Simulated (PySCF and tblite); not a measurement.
Values are calculated unless marked as measured or tabulated.
System: C4H6F2SSe, numbered as in [F:1][CH:2]([F:3])[C@@H:4]1[CH2:5][S:6][CH2:7][Se:8]1.

For the inversion of the 5-membered ring (4–5–6–7–8): electronic barrier 4.32 kcal/mol, zero-point change -0.13 kcal/mol, thermal and entropy terms at 298.15 K a further 0.44 kcal/mol (symmetry numbers apart). The minimum is C1, the saddle C1. Geometries: GFN2-xTB; energies: PBE0/pcSseg-1 + D3(BJ); zero-point and thermal terms from GFN2-xTB harmonic modes (soft modes blended into free rotors). Rate constants are transition-state-theory values, counting equivalent paths, without tunnelling. Run with tblite and PySCF.

(1) How many equivalent paths lead out of the minimum?

(2) Work out the rate at 298.15 K.

Spin–orbit effects of heavy atoms on shieldings are missing.

Answers

(1) 1: the symmetry number of the minimum is 1, that of the saddle displaced along its mode 1.

(2) ΔG‡ = 4.63 kcal/mol; k_B T/h = 6.2×10¹² s⁻¹; exp(−ΔG‡/RT) = 0.0004; times 1 gives k = 2.5×10⁹ s⁻¹. Wigner's tunnelling factor for the 48i cm⁻¹ mode would be 1.00.

Cost: the run behind this (14 atoms in its input) took 2 min (wall time) on one thread of Arm Neoverse V1, with a peak memory of 0.83 GiB. The host was shared with other jobs.
